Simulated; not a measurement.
Relaxation of C2H8AlF (12 atoms, charge 0, multiplicity 1), to a largest force component of 0.03 eV/Å in at most 50 steps.

Theory: RKS PBE/6-31G*.

```xyz
12
Properties=species:S:1:pos:R:3
Al 0.001 0.750 -0.489
H 0.062 0.004 2.169
C 1.749 0.015 -0.999
H 1.713 -1.075 -1.169
H 2.100 0.476 -1.942
H 2.521 0.218 -0.237
C -1.750 0.032 -1.012
H -1.891 -0.999 -0.641
H -2.586 0.643 -0.631
H -1.848 -0.017 -2.113
F 0.013 2.170 0.428
H 0.052 0.682 1.947
```

Task: Where does it end, and by what steps?

Result: The run converged. The force dipped under the threshold on the way, but the program's further checks kept it going. After 21 steps the energy has fallen by 0.076 eV; H2 moved furthest, 1.07 Å.

| step | energy less start (eV) | largest force component (eV/Å) | accepted |
| --- | --- | --- | --- |
| 0 | 0.0000 | 1.559 | yes |
| 1 | -0.0578 | 0.288 | yes |
| 2 | -0.0624 | 0.327 | yes |
| 3 | -0.0666 | 0.214 | yes |
| 4 | -0.0674 | 0.170 | yes |
| 5 | -0.0685 | 0.045 | yes |
| 6 | -0.0690 | 0.053 | yes |
| 7 | -0.0696 | 0.151 | yes |
| 8 | -0.0702 | 0.142 | yes |
| 9 | -0.0713 | 0.204 | yes |
| 10 | -0.0719 | 0.151 | yes |
| 11 | -0.0729 | 0.120 | yes |
| 12 | -0.0737 | 0.067 | yes |
| 13 | -0.0746 | 0.034 | yes |
| 14 | -0.0750 | 0.061 | yes |
| 15 | -0.0753 | 0.046 | yes |
| 16 | -0.0756 | 0.016 | yes |
| 17 | -0.0757 | 0.018 | yes |
| 18 | -0.0756 | 0.052 | no |
| 19 | -0.0758 | 0.011 | yes |
| 20 | -0.0756 | 0.076 | no |
| 21 | -0.0760 | 0.018 | yes |

```xyz
12
Properties=species:S:1:pos:R:3
Al 0.003 0.656 -0.624
H 0.046 0.394 3.170
C 1.754 -0.011 -1.214
H 1.677 -0.957 -1.776
H 2.252 0.727 -1.870
H 2.430 -0.176 -0.357
C -1.756 -0.026 -1.172
H -1.889 -1.076 -0.853
H -2.586 0.563 -0.748
H -1.861 -0.016 -2.273
F 0.026 1.960 0.446
H 0.041 0.860 2.580
```

Whether the end is a true minimum wasn't checked by a vibrational analysis.

Run time: 63 s on 1 thread of Arm Neoverse V2 (shared host), peak memory 0.12 GiB.
